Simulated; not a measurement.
Gas-phase electronic energies from the program, PBE0-D4/def2-TZVP geometries. CCSD(T)/CBS adds triple-zeta CCSD(T) − MP2 to the extrapolated MP2 energy (def2 sets, frozen cores). This one scheme is used for every species. DFT in def2-TZVPP. B3LYP here is the variant with VWN-RPA as its local correlation; programs differ in this. HSE06 is defined as in plane-wave codes. For Ge outer-core shells are correlated without core-valence functions, which leaves a few kJ/mol of doubt a bond. Scalar relativity is left out up to krypton. Each species was taken in one conformer, which may not be the lowest.

Reaction (substitution at a C–O bond): `FC[O][GeH3]` + HCl → `FCCl` + `[OH][GeH3]`

```
             level  ΔE (kJ/mol)  difference from CCSD(T)/CBS
            PBE-D4         11.9                         -3.3
            B97M-V         17.6                          2.4
           PBE0-D4         14.2                         -1.0
        r2SCANh-D4         15.9                          0.7
            B2PLYP         15.1                         -0.1
          PBE-QIDH         15.5                          0.3
              BLYP         10.6                         -4.6
             B3LYP         13.4                         -1.8
           r2SCANh         15.1                         -0.1
           r2SCAN0         15.7                          0.5
             HSE06         11.9                         -3.3
           LC-ωPBE         16.3                          1.1
     CCSD/def2-SVP         39.0                         23.8
  CCSD(T)/def2-SVP         39.0                         23.8
SCS-MP2/def2-TZVPP         16.8                          1.6
     MP2/CBS(def2)         11.3                         -3.9
       CCSD(T)/CBS         15.2                            0
```

Largest T1 diagnostic among the species: 0.012.

From BLYP to BHLYP (50 % exact exchange), in def2-TZVPP and without D4, ΔE moves by +6.9 kJ/mol. Leaving LDA and LC-ωPBE aside and taking each functional with its dispersion term where it has one, the values, not all of them listed here, spread over 9.0 kJ/mol, from revPBE-D4 to CAM-B3LYP-D4. LDA lies +9.5 kJ/mol from PBE without D4. At CCSD(T), def2-SVP lies +23.8 kJ/mol from the extrapolated value and def2-TZVPP +4.9 kJ/mol.

CCSD(T)/CBS has its own doubt, a few kJ/mol and more with outer-core shells, so smaller differences from it don't rank the levels.

Wall times of runs on species here (2 to 9 atoms): CCSD(T)/def2-SVP single point (4 runs), 0.1 to 4.3 s each; PBE0-D4/def2-TZVPP single point (4 runs), 0.2 to 2.2 s each; CAM-B3LYP-D4/def2-TZVPP single point (4 runs), 0.25 to 2.1 s each; r2SCANh-D4/def2-TZVPP single point (4 runs), 0.6 to 2.9 s each; PBE0-D4/def2-TZVP relaxation (3 runs), 0.65 to 19 s each; PBE0-D4/def2-TZVP vibrational analysis (4 runs), 1.5 to 74 s each. They ran on 2 to 4 threads of various AMD EPYC, Arm Neoverse and Intel Xeon processors (where recorded). Some hosts were shared, so the times are rough. The program was a development build.
